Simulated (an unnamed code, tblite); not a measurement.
Forces on Rh(trop)3 (C₂₁H₁₅O₆Rh) at its r2SCAN-D4/def2-SVP geometry. Charge 0, multiplicity 1.

In the def2 sets Rh takes a core potential; there is no spin–orbit coupling. The xTB rows come from tblite. Single mean-field runs in def2-TZVP are fitted with def2-universal-jkfit. The restricted singlet is unstable towards broken spin symmetry in Hartree–Fock (as tested in another run); at r2SCAN-D4/def2-TZVP, PBE0-D4/def2-TZVP this wasn't settled.

GFN2-xTB (tblite), largest force 0.53 eV/Å:

```xyz
43
positions Å, forces eV/Å
Rh    0.003   -0.002    0.001   -0.001   -0.002    0.001
O    -1.468   -1.313    0.368    0.183   -0.422   -0.252
C    -1.385   -2.388   -0.341   -0.041    0.120    0.089
C    -2.372   -3.383   -0.151   -0.051   -0.184   -0.072
C    -2.545   -4.619   -0.768    0.044    0.142    0.056
C    -1.780   -5.239   -1.761    0.089    0.260    0.088
C    -0.630   -4.731   -2.373    0.053    0.144    0.040
C     0.031   -3.523   -2.166   -0.075   -0.183   -0.052
C    -0.253   -2.457   -1.282    0.116    0.101   -0.014
O     0.542   -1.441   -1.287   -0.430   -0.301    0.007
H    -3.105   -3.098    0.611    0.233   -0.145   -0.280
H    -3.414   -5.187   -0.417    0.322    0.194   -0.140
H    -2.117   -6.226   -2.094    0.133    0.389    0.131
H    -0.174   -5.376   -3.134   -0.180    0.223    0.281
H     0.926   -3.334   -2.769   -0.322   -0.115    0.193
O    -0.561    1.328    1.391    0.325   -0.125    0.391
C    -0.072    1.086    2.560   -0.078    0.048   -0.124
C    -0.397    1.976    3.609    0.034    0.024    0.200
C    -0.035    1.965    4.953   -0.023   -0.020   -0.156
C     0.767    1.061    5.658   -0.038   -0.052   -0.281
C     1.405   -0.072    5.142   -0.018   -0.038   -0.153
C     1.412   -0.579    3.845    0.019    0.051    0.197
C     0.786   -0.108    2.668    0.046   -0.093   -0.114
O     0.971   -0.773    1.579   -0.221    0.274    0.390
H    -1.043    2.794    3.273    0.226   -0.273    0.169
H    -0.443    2.794    5.543    0.158   -0.309   -0.200
H     0.911    1.261    6.724   -0.057   -0.079   -0.420
H     1.990   -0.654    5.863   -0.218    0.225   -0.250
H     1.989   -1.492    3.669   -0.188    0.326    0.112
O    -0.919    0.906   -1.530    0.401    0.264   -0.210
C    -0.202    1.820   -2.091   -0.109   -0.095    0.052
C    -0.756    2.513   -3.191    0.049    0.150   -0.130
C    -0.234    3.539   -3.974   -0.034   -0.118    0.101
C     1.006    4.182   -3.898   -0.049   -0.208    0.194
C     2.030    3.922   -2.981   -0.021   -0.111    0.112
C     2.085    2.993   -1.946    0.022    0.144   -0.143
C     1.136    2.039   -1.511    0.067   -0.082    0.112
O     1.454    1.283   -0.516   -0.262    0.315   -0.328
H    -1.764    2.161   -3.437    0.354    0.162    0.051
H    -0.901    3.891   -4.770    0.257   -0.116    0.285
H     1.194    4.971   -4.632   -0.074   -0.311    0.289
H     2.928    4.540   -3.089   -0.336   -0.217    0.024
H     3.002    2.966   -1.348   -0.304    0.046   -0.244
```

r2SCAN-D4/def2-TZVP (unnamed code), largest force 0.32 eV/Å:

```
Rh -0.002 -0.002 0.001
O -0.013 -0.015 0.002
C 0.007 -0.188 -0.112
C 0.007 0.009 -0.001
C 0.025 0.023 -0.006
C 0.015 0.043 0.015
C -0.009 0.025 0.022
C 0.000 0.009 0.007
C -0.131 -0.175 -0.011
O 0.003 -0.015 -0.013
H 0.189 -0.103 -0.214
H 0.248 0.160 -0.101
H 0.100 0.293 0.099
H -0.131 0.182 0.216
H -0.250 -0.077 0.154
O -0.004 0.013 0.016
C 0.081 -0.028 0.201
C 0.000 -0.007 -0.009
C 0.009 -0.023 -0.025
C -0.006 -0.009 -0.047
C -0.016 0.013 -0.028
C -0.003 0.003 -0.011
C -0.029 0.102 0.191
O 0.008 -0.006 0.017
H 0.178 -0.215 0.119
H 0.117 -0.236 -0.166
H -0.043 -0.059 -0.316
H -0.167 0.167 -0.203
H -0.152 0.251 0.075
O -0.008 0.010 -0.016
C 0.115 0.154 -0.105
C 0.002 -0.005 0.009
C 0.016 -0.016 0.027
C -0.008 -0.035 0.033
C -0.024 -0.023 0.009
C -0.006 -0.009 0.004
C -0.045 0.137 -0.165
O 0.014 0.015 -0.007
H 0.276 0.116 0.047
H 0.191 -0.099 0.225
H -0.056 -0.234 0.218
H -0.256 -0.175 0.029
H -0.242 0.028 -0.180
```

PBE0-D4/def2-TZVP (unnamed code), largest force 0.57 eV/Å:

```
Rh -0.003 -0.002 0.001
O 0.094 -0.447 -0.345
C -0.088 0.170 0.173
C 0.108 -0.015 -0.096
C 0.160 0.094 -0.068
C 0.055 0.160 0.054
C -0.090 0.110 0.136
C -0.114 -0.002 0.090
C 0.197 0.152 -0.064
O -0.388 -0.417 0.054
H 0.217 -0.109 -0.242
H 0.270 0.173 -0.112
H 0.109 0.318 0.107
H -0.144 0.197 0.236
H -0.282 -0.080 0.178
O 0.246 -0.165 0.490
C -0.131 0.118 -0.188
C 0.084 -0.117 0.021
C 0.080 -0.151 -0.098
C -0.024 -0.032 -0.173
C -0.109 0.110 -0.122
C -0.082 0.120 -0.002
C 0.084 -0.183 -0.159
O -0.121 0.341 0.443
H 0.201 -0.247 0.127
H 0.128 -0.258 -0.179
H -0.046 -0.065 -0.343
H -0.182 0.184 -0.220
H -0.174 0.285 0.077
O 0.368 0.392 -0.199
C -0.199 -0.156 0.046
C 0.132 0.030 0.051
C 0.128 -0.058 0.138
C -0.030 -0.128 0.119
C -0.166 -0.105 0.013
C -0.129 -0.015 -0.064
C 0.137 -0.101 0.193
O -0.201 0.301 -0.445
H 0.313 0.126 0.060
H 0.210 -0.106 0.245
H -0.061 -0.254 0.237
H -0.280 -0.190 0.030
H -0.277 0.025 -0.200
```

Wall times with 43 atoms in the input: PBE0-D4/def2-TZVP single point in the unnamed code, 13 s on one NVIDIA H100 GPU, with 2 threads; r2SCAN-D4/def2-TZVP single point in the unnamed code, 19 s on one NVIDIA H100 GPU, with 2 threads. They ran on 2 threads of AMD EPYC 7R13, plus one NVIDIA H100 GPU. The hosts and some GPUs were shared, so the times are rough. The unnamed code was a development build.
